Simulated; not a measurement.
Task: Species: Pa11+. Configuration: [Xe] 4f14 5d10 6s1 6p1 (not the ground configuration). Method: scalar-relativistic Kohn-Sham, r2SCAN, spin-polarised, spherical densities, finite nucleus; open shells are filled with parallel spins first (spin-orbit coupling, left out, can overturn this in heavy ions); meta-GGA in the generalised Kohn-Sham scheme; Fermi nuclear charge, rms radius 5.6995 fm; computed with a radial shooting solver on a logarithmic mesh with Libxc functionals. Some entries of the table are withheld. Estimate them.

| orbital | occ. | eigenvalue (eV) | <1/r> (bohr^-1) | <r^2> (bohr^2) |
|---|---|---|---|---|
| 1s up | 1 | -113179.5 | 120.2 | 0.0002702 |
| 1s down | 1 | -113179.3 | 120.2 | 0.0002702 |
| 2s up | 1 | -21241.19 | 28.35 | 0.004040 |
| 2s down | 1 | -21241.13 | 28.35 | 0.004040 |
| 2p up | 3 | -17746.65 | 23.82 | 0.003592 |
| 2p down | 3 | -17746.55 | 23.82 | 0.003592 |
| 3s up | 1 | -5477.327 | 10.47 | 0.02584 |
| 3s down | 1 | -5477.238 | 10.47 | 0.02584 |
| 3p up | 3 | -4500.751 | 9.191 | 0.02760 |
| 3p down | 3 | -4500.649 | 9.191 | 0.02760 |
| 3d up | 5 | -3634.824 | 8.528 | 0.02300 |
| 3d down | 5 | -3634.718 | 8.528 | 0.02300 |
| 4s up | 1 | -1512.796 | 4.560 | 0.1196 |
| 4s down | 1 | -1512.566 | 4.560 | 0.1196 |
| 4p up | 3 | -1192.262 | 4.030 | 0.1391 |
| 4p down | 3 | -1192.020 | 4.030 | 0.1390 |
| 4d up | 5 | -862.3586 | 3.638 | 0.1522 |
| 4d down | 5 | -862.0856 | 3.639 | 0.1521 |
| 4f up | 7 | -511.5977 | 3.290 | 0.1532 |
| 4f down | 7 | -511.3234 | 3.291 | 0.1531 |
| 5s up | 1 | -455.3585 | 2.047 | 0.5168 |
| 5s down | 1 | -454.8399 | 2.045 | 0.5167 |
| 5p up | 3 | -356.1443 | 1.780 | 0.6486 |
| 5p down | 3 | -355.6551 | 1.781 | 0.6458 |
| 5d up | 5 | -248.0023 | 1.499 | (1) |
| 5d down | 5 | -247.0516 | 1.509 | (2) |
| 6s up | 1 | -185.7376 | 0.9863 | 2.032 |
| 6s down | 0 | -180.4990 | 1.002 | 2.000 |
| 6p up | 1 | -153.8467 | 0.8675 | 2.569 |
| 6p down | 0 | -148.3940 | 0.8641 | 2.600 |

Result: 
(1) 5d up <r^2> (bohr^2): 0.8744
(2) 5d down <r^2> (bohr^2): 0.8602

Run time: the run behind this took 0.29 s (wall time) on one thread (processor not recorded).
